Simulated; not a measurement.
Ge24+, configuration [He] 2s1.75 2p4 3d0.25 (fractional occupations, a model configuration).

Method: Dirac Kohn-Sham, PW91, spin-unpolarised, spherical densities, finite nucleus; open shells are shared between the two j in proportion to 2j + 1; Fermi nuclear charge, rms radius 4.0742 fm; computed with a radial shooting solver on a logarithmic mesh with Libxc functionals.

Energy parts (hartree):
| part | energy |
|---|---|
| total | -1623.70467 |
| kinetic | 1664.17097 |
| electron-nucleus | -3452.65685 |
| Hartree | 206.90857 |
| exchange-correlation | -42.12736 |

Orbitals (lengths in bohr, moments of r in powers of bohr; r(max) is where P^2 peaks; r(90%) holds 90 % of the orbital's charge):
orbital     occ.  eigenvalue (hartree)   r(max)      <r>  r(90%)  small-component weight
1s1/2          2             -452.1476  0.03070  0.04689  0.0838                1.34e-02
2s1/2       1.75             -93.36965   0.1718   0.2009   0.309                2.84e-03
2p1/2    1.33333             -89.03857   0.1345   0.1717   0.279                2.81e-03
2p3/2    2.66667             -87.72686   0.1373   0.1749   0.283                2.76e-03
3d3/2        0.1             -34.33419   0.3458   0.4069   0.618                9.94e-04
3d5/2       0.15             -34.25324   0.3472   0.4083   0.619                9.91e-04

The highest occupied level is 3d5/2 at -932.08 eV. The electron density at the nucleus is 3.122e+04 e/bohr^3. Summed over all electrons, <r^2> = 0.2834 bohr^2, which gives a Langevin (diamagnetic) susceptibility term of -0.224 x 10^-6 cm^3/mol. The density falls to 0.001 e/bohr^3 at r = 0.94 bohr.

Time and hardware: the run behind this took 0.06 s of wall time on one thread (processor not recorded).
